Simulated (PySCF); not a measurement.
Spectra and structures to be paired. Computed with TDDFT CAM-B3LYP/def2-SVPD, vertical, gas phase, core orbitals frozen in the response (PySCF). Geometries: GFN2-xTB; one conformer of each isolated species. Triplets are in the Tamm–Dancoff approximation.

A. `O=C(OC)[C@H](CCl)F`
B. `C(=O)(OC)[C@@H]1C=CC1`
C. `COC(F)(F)[C@H](F)Cl`
D. `CO[C@H]1C(=O)C=C1C`
E. `C=C/C=C/OC(C)=O`

Lowest singlet levels (six at most, fewer where fewer were computed) with oscillator strengths:

1. 3.91 eV (f 0.001); 5.99 eV (f 0.004); 6.26 eV (f 0.219); 6.48 eV (f 0.079); 6.83 eV (f 0.015); 7.03 eV (f 0.025); T1 3.51 eV
2. 7.55 eV (f 0.002); 7.81 eV (f 0.003); 8.82 eV (f 0.026); 8.93 eV (f 0.020); 9.19 eV (f 0.054); 9.38 eV (f 0.005); T1 6.79 eV
3. 5.80 eV (f 0.011); 6.94 eV (f 0.121); 7.26 eV (f 0.033); 7.35 eV (f 0.024); 7.54 eV (f 0.007); 7.76 eV (f 0.034); T1 4.29 eV
4. 5.88 eV (f 0.001); 7.28 eV (f 0.002); 7.40 eV (f 0.001); 8.02 eV (f 0.017); 8.22 eV (f 0.138); 8.31 eV (f 0.028); T1 5.37 eV
5. 5.50 eV (f 0.941); 5.81 eV (f 0.001); 6.60 eV (f 0.000); 6.80 eV (f 0.037); 6.82 eV (f 0.000); 7.00 eV (f 0.034); T1 3.13 eV

**Question.** Which spectrum belongs to which structure?

**Answer.** 1 = D, 2 = C, 3 = B, 4 = A, 5 = E.
- A: S1 at 5.88 eV, HOMO→LUMO (54%), HOMO-2→LUMO (25%); Löwdin shares by element: HOMO chlorine 36%, oxygen 31% or more, carbon 13% or more (atoms not listed hold the other 19%); LUMO oxygen 33%, carbon 28% or more, chlorine 10% (atoms not listed hold the other 29%); HOMO -9.94 and LUMO 0.50 eV.
- B: S1 at 5.80 eV, HOMO→LUMO (35%), HOMO-1→LUMO (24%), HOMO-1→LUMO+2 (10%); Löwdin shares by element: HOMO carbon 63% or more, oxygen 13% or more (atoms not listed hold the other 24%); LUMO carbon 55% or more, oxygen 12% or more (atoms not listed hold the other 32%); HOMO -8.69 and LUMO 0.99 eV.
- C: S1 at 7.55 eV, HOMO→LUMO (56%), HOMO→LUMO+1 (28%); Löwdin shares by element: HOMO chlorine 72%, carbon 15% or more; LUMO chlorine 38%, carbon 24% or more, fluorine 7% or more (atoms not listed hold the other 30%); HOMO -10.64 and LUMO 1.03 eV.
- D: S1 at 3.91 eV, HOMO→LUMO (89%); Löwdin shares by element: HOMO oxygen 58%, carbon 24% or more (atoms not listed hold the other 19%); LUMO carbon 64% or more, oxygen 17% or more (atoms not listed hold the other 19%); HOMO -8.20 and LUMO -0.16 eV.
- E: S1 at 5.50 eV, HOMO→LUMO (97%); Löwdin shares by element: HOMO carbon 77% or more (atoms not listed hold the other 23%); LUMO carbon 62% or more (atoms not listed hold the other 38%); HOMO -7.83 and LUMO 0.02 eV; point group Cs, 2 of its 6 listed states under f = 0.0005.
A and B have S1 within 0.08 eV of each other; their strongest listed levels stand at 8.22 eV (f 0.138) and 6.94 eV (f 0.121).

Timing: 5 timed runs behind this (TDDFT CAM-B3LYP/def2-SVPD; inputs of 12 to 16 atoms) needed 29 to 96 s of wall time each (median 44 s), on one thread of AMD EPYC 9R45 or Intel Xeon 6975P-C (where recorded). Some hosts were shared with other jobs.
